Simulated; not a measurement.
Results at the PBE0-D4/def2-TZVP geometry: HOMO–LUMO gap (B3LYP/def2-TZVPP) 4.92 eV; HOMO–LUMO gap (ωB97M-V/def2-TZVPP) 9.54 eV; LUMO energy (PBE/def2-TZVPP) -3.25 eV.

Each molecule was computed in one conformer, which needn't be the lowest.

Task: Which molecule gave them?
A. `Cc1cccc([N+](=O)[O-])c1`
B. `[I][Zn][I]`
C. `Cc1ccon1`
D. `[AlH]`

Result: A. The others give `[AlH]`: 3.72, 7.71, -2.54; `Cc1ccon1`: 6.95, 11.84, -1.23; `[I][Zn][I]`: 5.39, 9.76, -2.73.

B3LYP here is the variant with VWN-RPA as its local correlation; programs differ in this.

Wall-clock times of runs on species here: PBE0-D4/def2-TZVP vibrational analysis (3 runs), 2.8 s to 2.7 min each. They ran on 2 to 4 threads of AMD EPYC 7R13 or Arm Neoverse V1. Shared hosts; development build.
